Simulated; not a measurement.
Results of a calculation; reference values are marked as such.
Ionisation ladder of lawrencium, from Lr88+ to Lr102+. Each ion is in the ground configuration listed by NIST, and IE = E(next ion) - E(this ion), with E = 0 for the bare nucleus. Level of theory: non-relativistic Kohn-Sham, PBE, spin-polarised, spherical densities, point nucleus; open shells are filled with parallel spins first (spin-orbit coupling, left out, can overturn this in heavy ions); relativity is left out, which matters for an element this heavy (a radial shooting solver on a logarithmic mesh with Libxc functionals).

[
 {"species": "Lr88+", "configuration": "[Ne] 3s2 3p3", "E (hartree)": "-22763.5109", "IE, Delta-SCF (eV)": "12842.1", "-e(HOMO) (eV)": "12756.6", "HOMO": "3p up", "<r> HOMO (bohr)": "0.132", "IE, NIST (eV)": "13300", "kind": "theory", "error (eV)": "-457.9"},
 {"species": "Lr89+", "configuration": "[Ne] 3s2 3p2", "E (hartree)": "-22291.5724", "IE, Delta-SCF (eV)": "13011.8", "-e(HOMO) (eV)": "12927.3", "HOMO": "3p up", "<r> HOMO (bohr)": "0.131", "IE, NIST (eV)": "15300", "kind": "theory", "error (eV)": "-2288.2"},
 {"species": "Lr90+", "configuration": "[Ne] 3s2 3p1", "E (hartree)": "-21813.3974", "IE, Delta-SCF (eV)": "13178.5", "-e(HOMO) (eV)": "13095.8", "HOMO": "3p up", "<r> HOMO (bohr)": "0.131", "IE, NIST (eV)": "15600", "kind": "theory", "error (eV)": "-2421.5"},
 {"species": "Lr91+", "configuration": "[Ne] 3s2", "E (hartree)": "-21329.0972", "IE, Delta-SCF (eV)": "13523.7", "-e(HOMO) (eV)": "13450.7", "HOMO": "3s", "<r> HOMO (bohr)": "0.139", "IE, NIST (eV)": "16000", "kind": "theory", "error (eV)": "-2476.3"},
 {"species": "Lr92+", "configuration": "[Ne] 3s1", "E (hartree)": "-20832.1090", "IE, Delta-SCF (eV)": "13698.2", "-e(HOMO) (eV)": "13624.8", "HOMO": "3s up", "<r> HOMO (bohr)": "0.139", "IE, NIST (eV)": "16200", "kind": "theory", "error (eV)": "-2501.8"},
 {"species": "Lr93+", "configuration": "[Ne]", "E (hartree)": "-20328.7097", "IE, Delta-SCF (eV)": "31613", "-e(HOMO) (eV)": "31391", "HOMO": "2p", "<r> HOMO (bohr)": "0.0507", "IE, NIST (eV)": "32400", "kind": "theory", "error (eV)": "-786.8"},
 {"species": "Lr94+", "configuration": "[He] 2s2 2p5", "E (hartree)": "-19166.9458", "IE, Delta-SCF (eV)": "32055", "-e(HOMO) (eV)": "31835", "HOMO": "2p down", "<r> HOMO (bohr)": "0.0505", "IE, NIST (eV)": "32900", "kind": "theory", "error (eV)": "-845.3"},
 {"species": "Lr95+", "configuration": "[He] 2s2 2p4", "E (hartree)": "-17988.9566", "IE, Delta-SCF (eV)": "32487", "-e(HOMO) (eV)": "32273", "HOMO": "2p down", "<r> HOMO (bohr)": "0.0503", "IE, NIST (eV)": "33400", "kind": "theory", "error (eV)": "-913.1"},
 {"species": "Lr96+", "configuration": "[He] 2s2 2p3", "E (hartree)": "-16795.0840", "IE, Delta-SCF (eV)": "33073", "-e(HOMO) (eV)": "32846", "HOMO": "2p up", "<r> HOMO (bohr)": "0.0500", "IE, NIST (eV)": "33900", "kind": "theory", "error (eV)": "-827.1"},
 {"species": "Lr97+", "configuration": "[He] 2s2 2p2", "E (hartree)": "-15579.6790", "IE, Delta-SCF (eV)": "33523", "-e(HOMO) (eV)": "33299", "HOMO": "2p up", "<r> HOMO (bohr)": "0.0498", "IE, NIST (eV)": "41600", "kind": "theory", "error (eV)": "-8077.2"},
 {"species": "Lr98+", "configuration": "[He] 2s2 2p1", "E (hartree)": "-14347.7381", "IE, Delta-SCF (eV)": "33963", "-e(HOMO) (eV)": "33745", "HOMO": "2p up", "<r> HOMO (bohr)": "0.0497", "IE, NIST (eV)": "42300", "kind": "theory", "error (eV)": "-8336.9"},
 {"species": "Lr99+", "configuration": "[He] 2s2", "E (hartree)": "-13099.6154", "IE, Delta-SCF (eV)": "34571", "-e(HOMO) (eV)": "34410", "HOMO": "2s", "<r> HOMO (bohr)": "0.0591", "IE, NIST (eV)": "43200", "kind": "theory", "error (eV)": "-8628.9"},
 {"species": "Lr100+", "configuration": "[He] 2s1", "E (hartree)": "-11829.1518", "IE, Delta-SCF (eV)": "34986", "-e(HOMO) (eV)": "34825", "HOMO": "2s up", "<r> HOMO (bohr)": "0.0590", "IE, NIST (eV)": "43759", "kind": "theory", "error (eV)": "-8773.2"},
 {"species": "Lr101+", "configuration": "[He]", "E (hartree)": "-10543.4472", "IE, Delta-SCF (eV)": "142577", "-e(HOMO) (eV)": "141940", "HOMO": "1s", "<r> HOMO (bohr)": "0.0146", "IE, NIST (eV)": "170116", "kind": "theory", "error (eV)": "-27538.8"},
 {"species": "Lr102+", "configuration": "1s1", "E (hartree)": "-5303.8311", "IE, Delta-SCF (eV)": "144325", "-e(HOMO) (eV)": "143684", "HOMO": "1s up", "<r> HOMO (bohr)": "0.0146", "IE, NIST (eV)": "172928", "kind": "theory", "error (eV)": "-28603.4"}
]

Reference values: NIST Atomic Spectra Database (exp. = measured, semi-emp. = semi-empirical, theory = theoretical value adopted there). The ionisation energy per charge of the ion left behind rises most, in proportion, at Lr101+ ([He]), from 346.39 to 1397.8 eV. Relativity is left out here, which matters for elements this heavy. Open shells are spherical and high-spin; term and fine-structure splittings are not resolved.

Time and hardware: 15 timed runs behind this took 0.02 to 0.09 s of wall time each (median 0.06 s), on one thread (processor not recorded).
